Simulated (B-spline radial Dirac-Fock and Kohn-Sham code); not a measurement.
Form factor and incoherent scattering function of Th²⁰⁺

System: thorium as Th²⁰⁺, configuration 1s2 2s2 2p6 3s2 3p6 3d10 4s2 4p6 4d10 4f14 5s2 5p6 5d2.

Input file task.json (cfg lists n, l and occupation; rrms is the nuclear radius in fm):

```json
{"items": [{
  "Z": 90,
  "q": 20,
  "cfg": [[1, 0, 2], [2, 0, 2], [2, 1, 6], [3, 0, 2], [3, 1, 6], [3, 2, 10], [4, 0, 2], [4, 1, 6], [4, 2, 10], [4, 3, 14], [5, 0, 2], [5, 1, 6], [5, 2, 2]],
  "A": 232,
  "rrms": 5.7848,
  "do": ["scatter"],
  "s": [0.0, 0.05, 0.1, 0.15, 0.2, 0.25, 0.3, 0.35, 0.4, 0.45, 0.5, 0.6, 0.7, 0.8, 0.9, 1.0, 1.1, 1.2, 1.4, 1.6, 1.8, 2.0, 2.5, 3.0, 3.5, 4.0, 5.0, 6.0],
  "pz": [0, 0.1, 0.15, 0.21, 0.31, 0.45, 0.66, 0.97, 1.4, 2.1, 3.0, 4.4, 6.4, 9.4, 14.0, 20.0, 29.0, 43.0, 63.0, 91.0, 130.0],
  "hv_scatter": [1000, 2000, 10000, 17479.3, 30000, 200000, 500000, 1000000]
}]}
```

Command: `python xray_run.py task.json out`

These are calculated numbers from a B-spline atomic structure program; the model is Dirac-Fock densities. f₀ is the Fourier transform of the spherical electron density, S the Waller-Hartree incoherent function, and s = sin θ/λ.

```tsv
s (Å⁻¹)	f₀	S
0	70.000	0.000
0.05	69.791	0.181
0.1	69.170	0.709
0.15	68.161	1.547
0.2	66.800	2.639
0.25	65.133	3.922
0.3	63.213	5.331
0.35	61.100	6.813
0.4	58.851	8.324
0.45	56.521	9.837
0.5	54.160	11.336
0.6	49.508	14.259
0.7	45.142	17.061
0.8	41.183	19.708
0.9	37.656	22.162
1	34.531	24.401
1.1	31.756	26.436
1.2	29.279	28.303
1.4	25.068	31.683
1.6	21.709	34.756
1.8	19.100	37.605
2	17.129	40.260
2.5	14.019	46.032
3	11.948	50.425
3.5	10.076	53.625
4	8.399	56.035
5	6.100	59.524
6	4.984	61.954
```

f₀ starts at the number of electrons, 70, and has fallen to half at s ≈ 0.98 Å⁻¹. The sum of ⟨r²⟩ over the electrons is 11.40 bohr².
